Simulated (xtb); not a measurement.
A geometry relaxed with GFN2-xTB (xtb), charge 0, multiplicity 1:

```xyz
8

Si     1.1896    -0.0091     0.0952
Si    -1.1116    -0.1288    -0.0940
Cl    -1.9249     1.7320    -0.0921
H      1.6267     0.6395     1.3344
H      1.7578    -1.3593     0.0921
H      1.8149     0.7241    -1.0086
H     -1.5825    -0.7571    -1.3307
H     -1.7700    -0.8414     1.0037
```

**Question.** Write the SMILES and the bond lengths and angles.

**Answer.** `[SiH3][SiH2]Cl`
Bond lengths (Å): Si1–Si2 2.312, Si1–H4 1.465, Si1–H5 1.465, Si1–H6 1.465, Si2–Cl3 2.031, Si2–H7 1.465, Si2–H8 1.465. Angles (°): Si2–Si1–H4 112.9, Si2–Si1–H5 109.8, Si2–Si1–H6 112.9, H4–Si1–H5 107.1, H4–Si1–H6 106.8, H5–Si1–H6 107.1, Si1–Si2–Cl3 110.6, Si1–Si2–H7 114.3, Si1–Si2–H8 114.3, Cl3–Si2–H7 105.4, Cl3–Si2–H8 105.4, H7–Si2–H8 106.2.
